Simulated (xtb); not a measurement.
C2H10Ga2O2, singlet, at a GFN2-xTB geometry (such geometries of metal compounds can be far from the true shape). Base run: GFN2-xTB run with xtb.

Geometry (Å):
```xyz
16

Ga     1.4628    -0.2569    -0.0229
Ga    -1.4677     0.2864    -0.2042
O      0.2176     1.2525     0.0353
C      0.4592     2.6371     0.2797
H      1.3497     2.7468     0.9060
H      0.6172     3.1666    -0.6640
H     -0.4026     3.0720     0.7951
H      2.1147    -0.4805     1.3600
H      2.2282    -0.2927    -1.3626
O     -0.2309    -1.2299    -0.1546
C     -0.4928    -2.6319    -0.1232
H     -1.4707    -2.8097     0.3343
H     -0.4919    -3.0403    -1.1377
H      0.2803    -3.1342     0.4661
H     -2.3166     0.3414     1.0857
H     -2.0302     0.4967    -1.6260
```
Charge 0, spin multiplicity 1.
All else is at xtb's defaults.
Base energy -19.99567 Eh.

The base run was repeated with changes; each row names its change, and settings that it needs were set with it.

```tsv
change	ΔE vs base (kcal/mol)	HOMO-LUMO gap (eV)	dipole (D)	G_solv (kcal/mol)	SCF cycles
base	0.000	6.90	0.23	-	11
acc = 1000	0.000	6.90	0.23	-	6
etemp = 3000	0.000	6.90	0.23	-	11
etemp = 10000	?	6.90	0.24	-	11
gbsa = acetonitrile	-9.16	6.94	0.27	-9.56	11
alpb = dmf	-8.81	6.94	0.24	-9.00	11
acc = 0.1	0.000	6.90	0.23	-	12
```

### Question
Complete the blanks.

### Answer

- etemp = 10000, ΔE vs base (kcal/mol): -4.46

ALPB and GBSA are two models with their own fitted parameters for each solvent, which aren't always the measured dielectric constant.
